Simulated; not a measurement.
Program: an electronic-structure code.

Input:

```yaml
crystal:
  lattice:
    - [7.67918, 0.0, 0.0]
    - [0.0, 7.67918, 0.0]
    - [0.0, 0.0, 19.2555]
  atoms:
    - { symbol: H, position: [0.409392, 0.0, 0.0519332] }
    - { symbol: H, position: [0.090608, 0.0, 0.0519332] }
    - { symbol: H, position: [0.909392, 0.0, 0.0519332] }
    - { symbol: H, position: [0.590608, 0.0, 0.0519332] }
    - { symbol: H, position: [0.409392, 0.5, 0.0519332] }
    - { symbol: H, position: [0.090608, 0.5, 0.0519332] }
    - { symbol: H, position: [0.909392, 0.5, 0.0519332] }
    - { symbol: H, position: [0.590608, 0.5, 0.0519332] }
    - { symbol: Si, position: [0.25, 0.0, 0.0968814] }
    - { symbol: Si, position: [0.75, 0.0, 0.0968814] }
    - { symbol: Si, position: [0.25, 0.5, 0.0968814] }
    - { symbol: Si, position: [0.75, 0.5, 0.0968814] }
    - { symbol: Si, position: [0.24994332, 0.25095546, 0.1644636] }
    - { symbol: Si, position: [0.74990445, 0.2492983, 0.16499201] }
    - { symbol: Si, position: [0.24995156, 0.75070044, 0.17052108] }
    - { symbol: Si, position: [0.7499935, 0.74919512, 0.16964276] }
    - { symbol: Si, position: [0.00118761, 0.24513529, 0.23397615] }
    - { symbol: Si, position: [0.49864051, 0.24504629, 0.23402503] }
    - { symbol: Si, position: [-0.00154213, 0.75382257, 0.24337468] }
    - { symbol: Si, position: [0.50148288, 0.75379826, 0.24337323] }
    - { symbol: Si, position: [-0.01296847, 0.01112992, 0.31164083] }
    - { symbol: Si, position: [0.51284596, 0.01102084, 0.31172365] }
    - { symbol: Si, position: [0.00504459, 0.49284354, 0.30979231] }
    - { symbol: Si, position: [0.49487537, 0.4928298, 0.30980896] }
    - { symbol: Si, position: [0.24988253, 0.0795207, 0.36904935] }
    - { symbol: Si, position: [0.75001027, 0.07157672, 0.38748182] }
    - { symbol: Si, position: [0.2499442, 0.39203325, 0.36723094] }
    - { symbol: Si, position: [0.74996948, 0.36001361, 0.34851443] }
    - { symbol: Br, position: [0.24943534, -0.02080229, 0.47978887] }
magnetization:
  spin_polarized: true
basis:
  ecutwfc: 420.0
kpoints:
  mp_grid: { grid: [2, 2, 1] }
hamiltonian:
  xc: pbe
  pseudopotentials: { kind: paw, paw: { folder: soft_1 } }
scf:
  occupations: { method: gaussian, width: 0.05 }
  lower_state_search: "off"
  max_iter: 90
neb:
  images: 5
  f_tol: 0.05
  initial_path: linear
  max_iterations: 8
  optimiser: fire
  constraints: [{ sites: [0, 1, 2, 3, 4, 5, 6, 7, 8, 9, 10, 11] }]
  final_atoms:
    - { symbol: H, position: [0.409392, 0.0, 0.0519332] }
    - { symbol: H, position: [0.090608, 0.0, 0.0519332] }
    - { symbol: H, position: [0.909392, 0.0, 0.0519332] }
    - { symbol: H, position: [0.590608, 0.0, 0.0519332] }
    - { symbol: H, position: [0.409392, 0.5, 0.0519332] }
    - { symbol: H, position: [0.090608, 0.5, 0.0519332] }
    - { symbol: H, position: [0.909392, 0.5, 0.0519332] }
    - { symbol: H, position: [0.590608, 0.5, 0.0519332] }
    - { symbol: Si, position: [0.25, 0.0, 0.0968814] }
    - { symbol: Si, position: [0.75, 0.0, 0.0968814] }
    - { symbol: Si, position: [0.25, 0.5, 0.0968814] }
    - { symbol: Si, position: [0.75, 0.5, 0.0968814] }
    - { symbol: Si, position: [0.24990443, 0.2492983, 0.16499201] }
    - { symbol: Si, position: [0.7499433, 0.25095546, 0.1644636] }
    - { symbol: Si, position: [0.24999348, 0.74919512, 0.16964276] }
    - { symbol: Si, position: [0.74995154, 0.75070044, 0.17052108] }
    - { symbol: Si, position: [-0.00135951, 0.24504629, 0.23402503] }
    - { symbol: Si, position: [0.50118759, 0.24513529, 0.23397615] }
    - { symbol: Si, position: [0.00148286, 0.75379826, 0.24337323] }
    - { symbol: Si, position: [0.49845785, 0.75382257, 0.24337468] }
    - { symbol: Si, position: [0.01284594, 0.01102084, 0.31172365] }
    - { symbol: Si, position: [0.48703151, 0.01112992, 0.31164083] }
    - { symbol: Si, position: [-0.00512465, 0.4928298, 0.30980896] }
    - { symbol: Si, position: [0.50504457, 0.49284354, 0.30979231] }
    - { symbol: Si, position: [0.25001025, 0.07157672, 0.38748182] }
    - { symbol: Si, position: [0.74988251, 0.0795207, 0.36904935] }
    - { symbol: Si, position: [0.24996946, 0.36001361, 0.34851443] }
    - { symbol: Si, position: [0.74994418, 0.39203325, 0.36723094] }
    - { symbol: Br, position: [0.74943532, -0.02080229, 0.47978887] }
  order_check: true
  spring: -5.0
```

Command:

```bash
$ dft run input.yaml --threads 4 --pin off --max-ram 10240MiB --backend cpu --events-out ev --progress --plain --runs-dir out
```

What happens when this is run?

The input was rejected before any iteration.

```
Error: invalid value for `neb.spring`: must be finite and > 0; got -5 eV/Å²
```

Run time: the PBE path search behind this (29 atoms in its input) lasted 0.02 s of wall time on 4 threads of Arm Neoverse V2. The host was shared, so the time is rough. The program was a development build.
